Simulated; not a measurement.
The same molecule with X = B, Ga, In. PBE0-D4/def2-TZVP geometries, multiplicity 1. Each molecule was computed in one conformer, which needn't be the lowest.

Elements past krypton have def2 core potentials. Scalar relativity is left out up to krypton.

```tsv
X	molecule	mean X–C bond length / Å	mean X–N bond length / Å	mean X–O bond length / Å	LUMO energy (PBE0/def2-TZVPP) / eV	HOMO energy (B3LYP/def2-TZVPP) / eV	HOMO energy (ωB97M-V/def2-TZVPP) / eV
Ga	`C[O][Ga]([CH3])[NH2]`	1.946	1.816	1.793	0.21	-6.88	-9.53
In	`C[O][In]([CH3])[NH2]`	2.126	2.017	1.998	-0.64	-6.64	-9.27
```

**Question.** Give the row for X = B, `COB(C)N`. (Best estimate.)

**Answer.** The program gave:
```csv
X,molecule,mean X–C bond length / Å,mean X–N bond length / Å,mean X–O bond length / Å,LUMO energy (PBE0/def2-TZVPP) / eV,HOMO energy (B3LYP/def2-TZVPP) / eV,HOMO energy (ωB97M-V/def2-TZVPP) / eV
B,`COB(C)N`,1.577,1.405,1.375,0.94,-7.05,-9.67
```

From B to In the mean X–C bond length rises at each step, by 0.549 Å in all; the mean X–N bond length rises at each step, by 0.612 Å in all; the mean X–O bond length rises at each step, by 0.623 Å in all; the LUMO energy (PBE0/def2-TZVPP) falls at each step, by 1.58 eV in all; the HOMO energy (B3LYP/def2-TZVPP) rises at each step, by 0.41 eV in all; the HOMO energy (ωB97M-V/def2-TZVPP) rises at each step, by 0.40 eV in all. Bonds lengthen as the atom grows down the group.

B3LYP here is the variant with VWN-RPA as its local correlation; programs differ in this.

Positive LUMOs are unbound, so they and the gaps depend on the basis.

Wall times of runs on species here (13 atoms): PBE0-D4/def2-TZVPP single point (3 runs), 1.8 to 7 s each on 2 to 4 threads, plus one NVIDIA H100 GPU for 2 of the runs; PBE0-D4/def2-TZVP vibrational analysis (3 runs), 2.1 to 3.2 min each on 2 to 4 threads, plus one NVIDIA H100 GPU for 2 of the runs. They ran on AMD EPYC 7R13 or Intel Xeon Platinum 8488C. The hosts and some GPUs were shared with other jobs. The program was a development build.
